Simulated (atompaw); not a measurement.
## LDA (PW92) PAW (atompaw) dataset for Ir (Z = 77), scalar-relativistic all-electron reference.

```json
{
  "Element": "Ir",
  "Generator": "atompaw 4.2.0.5",
  "Type": "PAW",
  "Functional": "LDA (PW92)",
  "Relativity": "scalar-relativistic",
  "Frozen core": "[Kr] 4d10 4f14 5s2",
  "Valence charge": "15",
  "Reference configuration": "5p6 5d7 6s2 6p0",
  "Partial waves": "6s (bound); 6s channel at 0.55 Ry; 5p (bound); 6p (bound, empty); 5d (bound); 5d channel at 2 Ry",
  "Local potential": "troulliermartins scheme with l = 3 at 1 Ry, radius 1.60 bohr",
  "Core correction": "smooth core density matched at 1.70 bohr",
  "Augmentation charge": "besselshape compensation charge, radius 1.75 bohr; PAW radius 2.25 bohr; waves and projectors: bloechl"
}
```

All-electron outer shells of the reference configuration (LDA (PW92), scalar-relativistic, ld1.x):

```tsv
shell	level (eV)	outermost node (bohr)	outermost maximum (bohr)
5s	-98.30	0.50	0.89
4f	-62.54	–	0.39
5p	-54.92	0.54	1.01
5d	-7.36	0.59	1.31
6s	-6.58	1.17	2.38
6p	-1.35	1.39	3.43
```

Task: Does this generation succeed?

Result: No. atompaw 4.2.0.5 stopped with "atompaw: The overlap operator has at least one negative eigenvalue!": the overlap operator built from these waves and projectors is not positive definite.

Timing: the atompaw run behind this lasted 15 s of wall time on one thread (processor not recorded).
